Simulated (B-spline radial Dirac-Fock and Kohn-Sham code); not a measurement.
**The free uranium atom: differential elastic cross section for positrons at 1.51 keV**

These are calculated numbers from a B-spline atomic structure program; the model is relativistic (Dirac) partial waves in the static field of the Dirac-Fock atom, without polarisation or absorption potentials.

```csv
θ (°),dσ/dΩ (Å²/sr)
0,136
10,5.02
20,0.704
30,0.231
40,0.105
50,0.0572
60,0.0350
70,0.0233
80,0.0165
90,0.0124
100,0.00966
110,0.00785
120,0.00660
130,0.00573
140,0.00511
150,0.00469
160,0.00442
170,0.00426
180,0.00421
```

The total elastic cross section is 3.33 Å², the first transport cross section 0.201 Å² and the second, weighted with (3/2) sin²θ, 0.386 Å². The mean deflection is ⟨1 − cos θ⟩ = 0.0602, and 1.3 % of the collisions scatter beyond 90°.

Phase shifts modulo π (rad) for κ = −1 to −5: 1.175, -0.768, 0.118, 0.769, 1.254.
